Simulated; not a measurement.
Neutral astatine, configuration [Xe] 4f14 5d9 6s2 6p6 (not the ground configuration).

Method: scalar-relativistic Kohn-Sham, r2SCAN, spin-polarised, spherical densities, finite nucleus; open shells are filled with parallel spins first (spin-orbit coupling, left out, can overturn this in heavy ions); meta-GGA in the generalised Kohn-Sham scheme; Fermi nuclear charge, rms radius 5.5391 fm; computed with a radial shooting solver on a logarithmic mesh with Libxc functionals.

Energy parts (eV):
total: -622089.57
kinetic: 710261.46
electron-nucleus: -1557891.55
Hartree: 236732.72
exchange-correlation: -11192.20

Orbitals (lengths in bohr, moments of r in powers of bohr; <r^-3> diverges for s and p1/2):
orbital  occ.  eigenvalue (eV)   <1/r>  <r^-3>
1s up       1        -95978.77   107.2       -
1s down     1        -95978.77   107.2       -
2s up       1        -17438.60   25.23       -
2s down     1        -17438.39   25.23       -
2p up       3        -14834.35   21.86   34190
2p down     3        -14834.18   21.86   34190
3s up       1        -4272.838   9.353       -
3s down     1        -4272.799   9.353       -
3p up       3        -3530.980   8.382    8061
3p down     3        -3530.924   8.382    8061
3d up       5        -2806.308   7.832   952.0
3d down     5        -2806.174   7.832   952.0
4s up       1        -1019.163   4.039       -
4s down     1        -1019.001   4.038       -
4p up       3        -775.1905   3.616    2021
4p down     3        -775.0572   3.615    2020
4d up       5        -501.8441   3.256   213.6
4d down     5        -501.6810   3.256   213.6
4f up       7        -203.3457   2.882   44.94
4f down     7        -203.1408   2.883   44.96
5s up       1        -196.2455   1.737       -
5s down     1        -195.2842   1.740       -
5p up       3        -125.6458   1.502   409.7
5p down     3        -124.5062   1.505   411.5
5d up       5         -45.7382   1.190   32.08
5d down     4         -44.5821   1.189   32.04
6s up       1         -22.0668  0.6796       -
6s down     1         -21.6906  0.6728       -
6p up       3          -8.0196  0.5125   45.84
6p down     3          -7.9139  0.5081   44.57

The highest occupied level is 6p down at -7.914 eV. The spin density at the nucleus is 2.46 e/bohr^3 (1s -0.09, 2s -2.99, 3s 0.80, 4s 5.12, 5s -15.13, 6s 14.75). The density falls to 0.001 e/bohr^3 at r = 4.59 bohr.

The run behind this took 0.34 s of wall time on one thread of Arm Neoverse N1. The host was shared with other jobs, which can slow a run.
